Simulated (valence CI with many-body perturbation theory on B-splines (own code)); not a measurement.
**Rn⁷¹⁺: electric-dipole lines**

Computed by valence CI with perturbative core correlation (CI+MBPT): five valence electrons over a frozen Dirac-Fock core [Ne], a basis of 11 s, 11 p, 10 d, 8 f, 5 g, 2 h functions for each j, with the one-electron correlation potential Σ1, the two-electron term Σ2, the three-electron term Σ3, Breit, model QED; selected CI, second order for the rest, scaled by the run's own slope (own B-spline code, finite nucleus).

No measured spectrum was set against this ion. As an estimate, large intervals hold to a few tenths of a per cent, small ones and those within an open d or f shell to about a per cent. Among the levels kept, up to 3200 cm⁻¹ of a level comes from second order outside the variational space, and about a tenth of that is noise between levels of different J, which matters for small intervals.

Lines 201 to 250 of 573 in falling wavelength, among levels below 2326.2 eV, chosen from the strongest by gf and those to the six lowest levels. Wavelengths and rates use the calculated energies. Electric multipoles are in the length gauge, E1 and E2 with the static RPA response of the core. Weak lines are less certain than strong ones. Lines between different terms over intervals too small for the method are left out, as are lines whose strength nearly cancels. The highest levels of a list are the least certain.

Levels are named by their leading jj configuration (3d3/2^4 stands for four electrons in 3d with j = 3/2), which in mixed levels can hold well under half, so a name can repeat and another be missing. Letters in brackets count levels of one name in rising energy.

```
λ vac (nm)                               Upper                               Lower   A (s⁻¹)  log gf  Branch %
     2.560  (3s 3p1/2 3p3/2^2 3d5/2) J=5/2 [c]        (3s 3p1/2 3p3/2^3) J=3/2 [a]  6.63e+11   -0.41      11.1
     2.557          (3s^2 3p1/2 3d5/2^2) J=7/2  (3s^2 3p1/2 3p3/2 3d5/2) J=7/2 [a]  3.70e+11   -0.54      26.0
     2.556  (3s^2 3p3/2 3d3/2 3d5/2) J=9/2 [b]          (3s^2 3p3/2^2 3d3/2) J=7/2  1.36e+12    0.13      11.7
     2.551  (3s 3p1/2^2 3p3/2 3d5/2) J=7/2 [b]          (3s 3p1/2^2 3p3/2^2) J=5/2  3.23e+11   -0.60       8.3
     2.543  (3s^2 3p3/2 3d3/2 3d5/2) J=3/2 [b]          (3s^2 3p3/2^2 3d3/2) J=5/2  1.39e+11   -1.27       1.2
     2.536  (3s 3p1/2^2 3d3/2 3d5/2) J=5/2 [b]  (3s 3p1/2^2 3p3/2 3d3/2) J=5/2 [a]  1.77e+11   -0.99      25.7
     2.533  (3s^2 3p3/2 3d3/2 3d5/2) J=5/2 [d]      (3s^2 3p3/2^2 3d3/2) J=3/2 [a]  1.24e+11   -1.15       1.0
     2.513  (3s 3p1/2 3p3/2^2 3d5/2) J=3/2 [d]            (3s 3p1/2 3p3/2^3) J=5/2  1.81e+11   -1.16       1.8
     2.489      (3s^2 3p1/2 3p3/2 3d5/2) J=1/2          (3s^2 3p1/2 3p3/2^2) J=3/2  1.03e+11   -1.72      10.1
     1.629  (3s 3p1/2^2 3p3/2 3d3/2) J=5/2 [a]          (3s^2 3p1/2^2 3d5/2) J=5/2  4.66e+08   -3.95       0.6
     1.600      (3s 3p1/2^2 3p3/2 3d3/2) J=7/2          (3s^2 3p1/2^2 3d5/2) J=5/2  3.62e+10   -1.95      40.5
     1.558  (3s 3p1/2^2 3p3/2 3d3/2) J=3/2 [b]          (3s^2 3p1/2^2 3d5/2) J=5/2  6.53e+09   -3.02       0.3
     1.540  (3s 3p1/2^2 3p3/2 3d3/2) J=5/2 [b]          (3s^2 3p1/2^2 3d5/2) J=5/2  9.81e+09   -2.68       0.3
     1.480          (3s^2 3p1/2 3d3/2^2) J=5/2          (3s^2 3p1/2^2 3d5/2) J=5/2  1.66e+09   -3.49       0.0
     1.391  (3s 3p1/2 3p3/2^2 3d5/2) J=7/2 [a]  (3s^2 3p1/2 3p3/2 3d5/2) J=5/2 [b]  6.33e+11   -0.83      27.2
     1.387          (3s^2 3p1/2 3d3/2^2) J=3/2          (3s^2 3p1/2^2 3d5/2) J=5/2  1.28e+10   -2.83       0.1
     1.359  (3s 3p1/2 3p3/2^2 3d5/2) J=7/2 [a]  (3s^2 3p1/2 3p3/2 3d5/2) J=5/2 [a]  2.56e+11   -1.25      11.0
     1.357  (3s 3p1/2 3p3/2^2 3d5/2) J=9/2 [b]  (3s^2 3p1/2 3p3/2 3d5/2) J=7/2 [b]  8.06e+11   -0.65      43.8
     1.349  (3s 3p1/2 3p3/2^2 3d3/2) J=5/2 [b]  (3s^2 3p1/2 3p3/2 3d3/2) J=3/2 [b]  8.71e+11   -0.85       9.0
     1.344        (3s 3p1/2 3p3/2^3) J=3/2 [a]          (3s^2 3p1/2 3p3/2^2) J=1/2  9.79e+10   -1.97       2.5
     1.338  (3s 3p1/2 3p3/2^2 3d5/2) J=1/2 [b]  (3s^2 3p1/2 3p3/2 3d5/2) J=3/2 [b]  1.25e+12   -1.17      32.0
     1.336  (3s 3p1/2 3p3/2^2 3d5/2) J=9/2 [a]  (3s^2 3p1/2 3p3/2 3d5/2) J=7/2 [a]  1.73e+12   -0.33      95.5
     1.335  (3s 3p1/2 3p3/2^2 3d3/2) J=1/2 [a]  (3s^2 3p1/2 3p3/2 3d3/2) J=1/2 [a]  2.02e+12   -0.97      79.5
     1.333  (3s 3p1/2 3p3/2^2 3d3/2) J=5/2 [a]  (3s^2 3p1/2 3p3/2 3d3/2) J=3/2 [a]  8.89e+11   -0.85      42.8
     1.330       (3p1/2^2 3p3/2^2 3d3/2) J=7/2          (3s^2 3p1/2 3d3/2^2) J=5/2  6.35e+11   -0.87      13.5
     1.329  (3s 3p1/2 3p3/2^2 3d5/2) J=7/2 [a]  (3s^2 3p1/2 3p3/2 3d5/2) J=7/2 [a]  1.30e+12   -0.56      56.1
     1.328  (3s 3p1/2 3p3/2^2 3d3/2) J=3/2 [c]  (3s^2 3p1/2 3p3/2 3d3/2) J=1/2 [b]  1.05e+12   -0.96       7.6
     1.326  (3s 3p1/2 3p3/2^2 3d3/2) J=7/2 [b]  (3s^2 3p1/2 3p3/2 3d3/2) J=5/2 [b]  7.85e+11   -0.78      10.3
     1.324  (3s 3p1/2 3p3/2^2 3d3/2) J=5/2 [a]  (3s^2 3p1/2 3p3/2 3d3/2) J=5/2 [a]  5.76e+11   -1.04      27.7
     1.324  (3s 3p1/2 3p3/2 3d3/2^2) J=3/2 [a]  (3s 3p1/2^2 3p3/2 3d3/2) J=3/2 [b]  6.31e+11   -1.18      49.0
     1.323  (3s 3p1/2 3p3/2^2 3d3/2) J=5/2 [c]  (3s^2 3p1/2 3p3/2 3d3/2) J=3/2 [b]  4.02e+11   -1.20       3.7
     1.317  (3s 3p1/2^2 3p3/2 3d3/2) J=5/2 [a]          (3s^2 3p1/2^2 3d3/2) J=3/2  1.88e+10   -2.53      23.6
     1.317  (3s 3p1/2 3p3/2^2 3d3/2) J=3/2 [a]          (3s 3p1/2^2 3p3/2^2) J=3/2  1.08e+12   -0.95      55.1
     1.317        (3s 3p1/2 3p3/2^3) J=3/2 [a]          (3s^2 3p1/2 3p3/2^2) J=5/2  1.26e+11   -1.88       3.2
     1.316     (3s 3p1/2 3p3/2^2 3d5/2) J=11/2      (3s^2 3p1/2 3p3/2 3d5/2) J=9/2  1.42e+12   -0.35      97.6
     1.314  (3s 3p1/2 3p3/2^2 3d5/2) J=7/2 [b]  (3s^2 3p1/2 3p3/2 3d5/2) J=5/2 [b]  5.47e+11   -0.95      17.4
     1.314  (3s 3p1/2^2 3p3/2 3d3/2) J=3/2 [a]          (3s^2 3p1/2^2 3d3/2) J=3/2  1.91e+11   -1.70      69.9
     1.314  (3s 3p1/2 3p3/2^2 3d5/2) J=1/2 [a]  (3s^2 3p1/2 3p3/2 3d5/2) J=3/2 [a]  1.92e+12   -1.00      60.4
     1.314  (3s 3p1/2 3p3/2^2 3d5/2) J=9/2 [b]      (3s^2 3p1/2 3p3/2 3d5/2) J=9/2  9.96e+11   -0.59      54.1
     1.311  (3s 3p1/2^2 3p3/2 3d5/2) J=5/2 [a]          (3s^2 3p1/2^2 3d5/2) J=5/2  7.25e+11   -0.95      60.6
     1.311          (3s 3p1/2^2 3p3/2^2) J=5/2          (3s^2 3p1/2^2 3p3/2) J=3/2  1.16e+12   -0.75      96.5
     1.309  (3s 3p1/2^2 3p3/2 3d3/2) J=1/2 [a]          (3s^2 3p1/2^2 3d3/2) J=3/2  2.07e+10   -2.97      25.2
     1.305  (3s 3p1/2 3p3/2^2 3d3/2) J=7/2 [a]  (3s^2 3p1/2 3p3/2 3d3/2) J=5/2 [a]  2.31e+12   -0.33      76.7
     1.302  (3s 3p1/2 3p3/2^2 3d5/2) J=9/2 [c]  (3s^2 3p1/2 3p3/2 3d5/2) J=7/2 [b]  1.81e+12   -0.34      35.5
     1.301      (3s 3p1/2 3p3/2^2 3d3/2) J=9/2      (3s^2 3p1/2 3p3/2 3d3/2) J=7/2  2.53e+12   -0.19      97.1
     1.301  (3s 3p1/2 3p3/2 3d3/2^2) J=5/2 [a]  (3s 3p1/2^2 3p3/2 3d3/2) J=3/2 [b]  6.64e+11   -1.00      39.2
     1.300  (3s 3p1/2^2 3p3/2 3d5/2) J=7/2 [a]          (3s^2 3p1/2^2 3d5/2) J=5/2  1.34e+11   -1.57      16.6
     1.300  (3s 3p1/2 3p3/2^2 3d5/2) J=3/2 [b]  (3s^2 3p1/2 3p3/2 3d5/2) J=5/2 [b]  1.10e+12   -0.95      24.2
     1.299  (3s 3p1/2 3p3/2^2 3d3/2) J=7/2 [c]  (3s^2 3p1/2 3p3/2 3d3/2) J=5/2 [b]  2.44e+12   -0.31      18.7
     1.299  (3s 3p1/2 3p3/2^2 3d5/2) J=5/2 [d]  (3s^2 3p1/2 3p3/2 3d5/2) J=3/2 [b]  7.75e+11   -0.93      23.2
```

The run behind this took 2.7 min of wall time on one thread of Arm Neoverse V2. The host was shared with other jobs, which can slow a run.
